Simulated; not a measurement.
Calculated with an electronic-structure code (gas phase, PBE0-D4/def2-TZVP geometries, no zero-point term in ΔE). CCSD(T)/CBS adds triple-zeta CCSD(T) − MP2 to the extrapolated MP2 energy (def2 sets, frozen cores). This one scheme is used for every species. DFT in def2-TZVPP. For Ge outer-core shells are correlated without core-valence functions, which leaves a few kJ/mol of doubt a bond. Scalar relativity is left out up to krypton. One conformer a species, not always the lowest.

Reaction (substitution at a C–N bond): `N[CH2][GeH2][NH2]` + H–F → `[NH2][GeH2][CH2]F` + NH₃

`N[CH2][GeH2][NH2]`:

Z-matrix (Å, degrees):
```
C
Ge 1 1.972
N 1 1.455 2 109.2
H 1 1.101 2 109.1 3 -126.9
H 1 1.094 2 107.0 3 117.9
N 2 1.845 1 114.6 3 170.4
H 2 1.537 1 110.2 3 -69.3
H 2 1.543 1 107.9 3 51.7
H 3 1.012 1 111.5 2 176.3
H 3 1.012 1 111.0 2 -64.4
H 6 1.011 2 114.8 1 -57.8
H 6 1.010 2 114.3 1 68.6
```

H–F:

```xyz
2

F    -0.431    0.020   -0.160
H     0.431   -0.020    0.160
```

`[NH2][GeH2][CH2]F`:

Z-matrix (Å, degrees):
```
Ge
C 1 1.981
N 1 1.838 2 113.4
H 1 1.540 2 108.2 3 -119.3
H 1 1.536 2 108.8 3 119.1
F 2 1.390 1 109.5 3 -57.8
H 2 1.094 1 111.5 3 -177.5
H 2 1.094 1 111.0 3 61.4
H 3 1.011 1 113.5 2 60.8
H 3 1.011 1 114.3 2 -64.2
```

NH₃:

Cartesian coordinates in Å:
```
N -0.200 -0.010 -0.198
H -0.367 0.736 0.466
H -0.151 -0.873 0.330
H 0.718 0.147 -0.597
```

```tsv
level	ΔE (eV)
PBE-D4	0.11
CCSD/def2-TZVPP	0.17
SCS-MP2/def2-QZVPP	0.21
CCSD/CBS(def2)	0.21
```

Problem. What does CCSD(T)/CBS give? (Estimate.)

Solution. Computed: +0.22 eV. The listed levels differ from it by -0.11, -0.05, -0.01, -0.01 eV.

Largest T1 diagnostic among the species: 0.011.

In def2-TZVPP, CCSD(T) changes the Hartree–Fock value by +0.17 eV (the triples alone add +0.01 eV) and MP2 changes it by +0.25 eV. From PBE to PBE0 (25 % exact exchange), in def2-TZVPP and without D4, ΔE moves by +0.05 eV. The D4 term adds +0.06 eV with B3LYP and +0.03 eV with PBE0; it sums over pairs of atoms, weighted by their polarisabilities, and B3LYP, whose exchange is more repulsive, gets the larger term.

B3LYP here is the variant with VWN-RPA as its local correlation; programs differ in this.

CCSD(T)/CBS has its own doubt, a few kJ/mol and more with outer-core shells, so smaller differences from it don't rank the levels.

Wall-clock times of runs on species here (2 to 12 atoms): PBE0-D4/def2-TZVPP single point (4 runs), 0.15 to 3.2 s each on 2 to 4 threads; PBE-D4/def2-TZVPP single point (4 runs), 0.2 to 2.6 s each on 2 to 4 threads; CCSD(T)/def2-QZVPP single point (2 runs), 0.75 to 10 s each on 2 threads; PBE0-D4/def2-TZVP relaxation (4 runs), 0.76 to 31 s each on 2 to 4 threads; MP2/def2-QZVPP single point (2 runs), 19 to 28 s each on 4 threads; CCSD(T)/def2-TZVPP single point (4 runs), 0.25 s to 3.8 min each on 2 to 4 threads. They ran on AMD EPYC 7R13 or Arm Neoverse V1 (where recorded). Some hosts were shared, and the program was a development build.
